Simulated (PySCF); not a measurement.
Compound: 2-fluorothioanisole, C7H7FS.
Atom-mapped SMILES: `[CH3:1][S:2][c:3]1[cH:4][cH:5][cH:6][cH:7][c:8]1[F:9]` (hydrogens: H10, H11, H12 on C1; H13 on C4; H14 on C5; H15 on C6; H16 on C7)

Structure used (PBE0-D3(BJ)/def2-SVP), in Å, numbered top down from 1:
```
atom  x, y, z in Å
C1     2.9892   -0.0082    0.5139
S2     1.8301   -1.1012   -0.3189
C3     0.2862   -0.3213    0.0053
C4     0.0918    0.8474    0.7494
C5    -1.1885    1.3702    0.9381
C6    -2.2983    0.7362    0.3872
C7    -2.1244   -0.4310   -0.3576
C8    -0.8498   -0.9392   -0.5369
F9    -0.6815   -2.0557   -1.2457
H10    3.9819   -0.4434    0.3358
H11    2.9702    1.0075    0.0923
H12    2.8119    0.0293    1.5988
H13    0.9466    1.3608    1.1902
H14   -1.3119    2.2838    1.5233
H15   -3.3004    1.1435    0.5337
H16   -2.9659   -0.9615   -0.8069
```

Level of theory: TDDFT CAM-B3LYP/def2-SVPD, vertical, gas phase, core orbitals frozen in the response in PySCF 2.14.0, density-fitted response routines.

Ground-to-excited transition dipoles (e·a0, same axes as the geometry; the sign carries no meaning), for the states with f of 0.002 or more among the lowest 10:

| state | E (eV) | μx | μy | μz |
| --- | --- | --- | --- | --- |
| S1 | 4.964 | 0.468 | -0.402 | -0.205 |
| S2 | 5.408 | -1.249 | 0.352 | 0.077 |
| S4 | 6.088 | 0.031 | 0.183 | -0.274 |
| S6 | 6.345 | 0.524 | 0.730 | 0.543 |
| S7 | 6.622 | 1.399 | -0.599 | -0.224 |
| S9 | 7.049 | -0.033 | -0.151 | 0.223 |
| S10 | 7.133 | -0.366 | -0.038 | -0.069 |

Task: What oscillator strength does each state have?

Result: f = (2/3) ΔE |μ|² with ΔE in hartree (27.2114 eV).

```tsv
state	|μ|² (au)	|μ| (D)	f
S1	0.423	1.65	0.051
S2	1.690	3.30	0.224
S4	0.110	0.84	0.016
S6	1.101	2.67	0.171
S7	2.367	3.91	0.384
S9	0.073	0.69	0.013
S10	0.140	0.95	0.025
```

Task: Label these states by symmetry in Cs.

Result: The ground state is totally symmetric, so the direction of μ fixes the label. Polarised normal to the mirror plane, so A″: S4 and S9. Polarised in the mirror plane, so A′: S1, S2, S6, S7 and S10.

Task: What angle do the transition dipoles of S1 and S9 make?

Result: |cos θ| = |μa·μb| / (|μa| |μb|) = 0.00, so θ ≈ 90° (taken between 0 and 90°, since the signs are arbitrary).

Task: How is the summed strength of these states shared among x, y and z?

Result: (2/3) Σ ΔE μα² gives 0.617 for x, 0.186 for y and 0.080 for z, 0.884 in all.

Task: What peak molar absorption coefficient would the strongest computed level give as a lone Gaussian band 0.3 eV wide at half height?

Result: ε(max) = 2.175×10⁸ f / FWHM, with the width in cm⁻¹. S7: 2.175×10⁸ × 0.3840 / 2420 ≈ 35000 L mol⁻¹ cm⁻¹.

The vertical ionisation energy (ΔSCF) is 8.09 eV, 0.96 eV above S10.

One conformer stands for the species.

The TDDFT CAM-B3LYP/def2-SVPD run behind this (16 atoms in its input) took 1.8 min of wall time on one thread (processor not recorded).
